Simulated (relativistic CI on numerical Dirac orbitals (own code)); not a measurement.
## Calculated levels, Fl⁸⁴⁺

Calculated at this level of theory: Dirac-Coulomb-Breit CI, separate exchange-only KLI orbitals for each configuration, QED by a radiative potential, unscaled Slater integrals (own radial code, finite nucleus).

CI space (outside the closed core [Ar]): 3d¹⁰4s², 3d¹⁰4s4p, 3d¹⁰4p², 3d¹⁰4s4d, 3d¹⁰4s4f, 3d¹⁰4d², 3d¹⁰4f², 3d¹⁰4p4d, 3d¹⁰4p4f, 3d¹⁰4d4f, 3d¹⁰4s5s, 3d¹⁰4s5p, 3d¹⁰4s5d, 3d¹⁰4s5f, 3d¹⁰4s5g, 3d⁹4s²4p, 3d¹⁰4s6s, 3d¹⁰4s6p, 3d¹⁰4s6d, 3d¹⁰4s6f, 3d⁹4s²4d, 3d¹⁰4s7s, 3d⁹4s²4f, 3d⁹4s²5s, 3d⁹4s²5p, 3d⁹4s²5d. Double excitations out of closed p, d and f shells are left out; levels of such configurations are missing from the list, as are those of other unlisted configurations, and high levels can miss mixing partners. These lack a partner that the ground configuration has and come out too high: 3d⁹4s²4p, 3d⁹4s²4d, 3d⁹4s²4f, 3d⁹4s²5s, 3d⁹4s²5p.

| No. | Configuration | Term | J | E (eV) | % | Next component (%) | Lifetime (s) |
| --- | --- | --- | --- | --- | --- | --- | --- |
| 1 | 3d¹⁰4s² | ¹S | 0 | 0.00 | 100 |  |  |
| 2 | 3d¹⁰4s4p | ³P° | 0 | 190.33 | 100 |  |  |
| 3 | 3d¹⁰4s4p | ³P° | 1 | 206.35 | 69 | 31 ¹P° | 1.49e-11 |
| 4 | 3d¹⁰4p² | ³P | 0 | 432.21 | 67 | 33 ¹S | 2.91e-12 |
| 5 | 3d¹⁰4s4p | ³P° | 2 | 1275.19 | 100 |  | 1.32e-10 |
| 6 | 3d¹⁰4s4p | ¹P° | 1 | 1304.36 | 68 | 31 ³P° | 2.26e-14 |
| 7 | 3d¹⁰4p² | ³P | 1 | 1501.84 | 100 |  | 2.98e-14 |
| 8 | 3d¹⁰4p² | ¹D | 2 | 1503.96 | 64 | 32 ³P | 5.03e-14 |
| 9 | 3d¹⁰4s4d | ³D | 1 | 1584.21 | 100 |  | 2.58e-14 |
| 10 | 3d¹⁰4s4d | ³D | 2 | 1594.83 | 65 | 32 ¹D | 1.94e-14 |
| 11 | 3d¹⁰4s4d | ³D | 3 | 1773.97 | 100 |  | 3.98e-13 |
| 12 | 3d¹⁰4p4d | ³F° | 2 | 1784.50 | 75 | 20 ¹D° | 4.69e-12 |
| 13 | 3d¹⁰4s4d | ¹D | 2 | 1789.20 | 65 | 34 ³D | 2.94e-13 |
| 14 | 3d¹⁰4p4d | ³D° | 1 | 1818.08 | 51 | 32 ¹P° | 1.96e-14 |
| 15 | 3d¹⁰4p4d | ³P° | 2 | 1992.94 | 48 | 35 ³D° | 3.75e-13 |
| 16 | 3d¹⁰4p4d | ³F° | 3 | 1994.52 | 46 | 31 ¹F° | 4.42e-13 |
| 17 | 3d¹⁰4s4f | ³F° | 2 | 2082.22 | 100 |  | 5.32e-13 |
| 18 | 3d¹⁰4s4f | ³F° | 3 | 2085.83 | 67 | 33 ¹F° | 6.34e-13 |
| 19 | 3d¹⁰4s4f | ³F° | 4 | 2142.73 | 100 |  | 1.39e-12 |
| 20 | 3d¹⁰4s4f | ¹F° | 3 | 2152.42 | 65 | 33 ³F° | 1.15e-12 |
| 21 | 3d¹⁰4p4f | ³G | 3 | 2291.14 | 73 | 19 ¹F | 5.31e-13 |
| 22 | 3d¹⁰4p4f | ³F | 2 | 2304.36 | 45 | 32 ¹D | 5.03e-13 |
| 23 | 3d¹⁰4p4f | ³D | 3 | 2359.22 | 54 | 30 ³F | 1.09e-12 |
| 24 | 3d¹⁰4p4f | ³G | 4 | 2361.50 | 42 | 32 ¹G | 1.34e-12 |
| 25 | 3d¹⁰4p² | ³P | 2 | 2588.85 | 66 | 34 ¹D | 1.51e-14 |
| 26 | 3d¹⁰4p² | ¹S | 0 | 2605.02 | 67 | 33 ³P | 1.56e-14 |
| 27 | 3d¹⁰4p4d | ³D° | 2 | 2881.90 | 52 | 22 ¹D° | 1.41e-14 |
| 28 | 3d¹⁰4p4d | ³P° | 0 | 2887.90 | 100 |  | 1.42e-14 |
| 29 | 3d¹⁰4p4d | ³P° | 1 | 2890.16 | 56 | 39 ³D° | 1.42e-14 |
| 30 | 3d¹⁰4p4d | ³F° | 3 | 2890.82 | 52 | 37 ¹F° | 1.42e-14 |

Energies count from the lowest computed level; ° marks odd parity; lifetimes are radiative, by E1, M1, E2, M2, E3 decay to levels of this space only; some are left blank where a channel outside the calculation adds to the decay or the decay crosses a small, uncertain gap.

The mean weight of the leading LS term, summed over parents, in these 30 levels is 72 %, and that of the leading jj configuration (from the same eigenvectors) 99 %, so jj coupling describes them better and the LS labels are nominal.

At this charge energies of transitions that change n are usually good to better than 1 %, and those within a shell (Δn = 0) to a few per cent.

LS names give the leading component of a level, which can be under half, so a name can repeat, a term be missing and a line seem to break the LS rules.

Time and hardware: the run behind this took 2.2 s of wall time on one thread of AMD EPYC 7R13 (Zen 3). The host was shared, so the time is rough.
